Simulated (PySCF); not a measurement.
**Computed properties of Al(H)(F)2(AsH3) (AlAsF2H4), SMILES [AsH3].[F][AlH][F] (of its parts, which are bonded in the computed structure), neutral, multiplicity 1**

Al(H)(F)2(AsH3) (AlAsF₂H₄), SMILES [AsH3].[F][AlH][F] (of its parts, which are bonded in the computed structure), neutral, multiplicity 1. Geometry optimised at B3LYP-D3(BJ)/def2-SVP. The structure was generated by enumeration; whether it is a known compound was not checked. The values are those of a single conformer. All values are computed for the isolated molecule unless a solvent is named; none is compared with measurement here.

**Structure.** The optimised structure has Cs symmetry. All 18 harmonic modes at B3LYP-D3(BJ)/def2-SVP (PySCF) are real, so it is a minimum.

**Vibrations.** The strongest infrared lines (harmonic, unscaled, degenerate partners summed) lie at 576 cm⁻¹ (408 km/mol, H 87 %, Al 10 %), 1988 cm⁻¹ (154 km/mol, H 96 %), 909 cm⁻¹ (137 km/mol, Al 52 %, F 46 %). The softest mode is at 52 cm⁻¹ and the zero-point energy is 22.8 kcal/mol.

**Electronic structure.** HF/def2-TZVP (PySCF) places the frontier levels at -11.67 and 2.46 eV, a gap of 14.13 eV, and gives a dipole moment of 4.80 D and a mean polarisability of 49.8 bohr³. PBE/def2-TZVP (PySCF) at the same geometry gives -7.33 and -1.44 eV, so its gap is 8.24 eV narrower. An orbital gap is neither the optical nor the fundamental gap.

**Excitations.** TDA-M06-2X/def2-SVPD (PySCF) has S1 at 7.10 eV (175 nm, f = 0.085, bright); the most intense of the 10 singlets computed lies at 8.23 eV (f = 0.25). T1 (TDA) is at 6.25 eV, 0.85 eV under S1. TDA-PBE/def2-SVPD (PySCF) puts S1 at 6.07 eV. No vertical singlet excitation falls in the visible range (under 3.1 eV).

**NMR.** GIAO shifts at HF/pcSseg-1 (PySCF) (non-relativistic, atoms alike by connectivity averaged): ¹H from 4.0 to 4.2 ppm against TMS; ¹⁹F at -146.6 ppm against CFCl3.
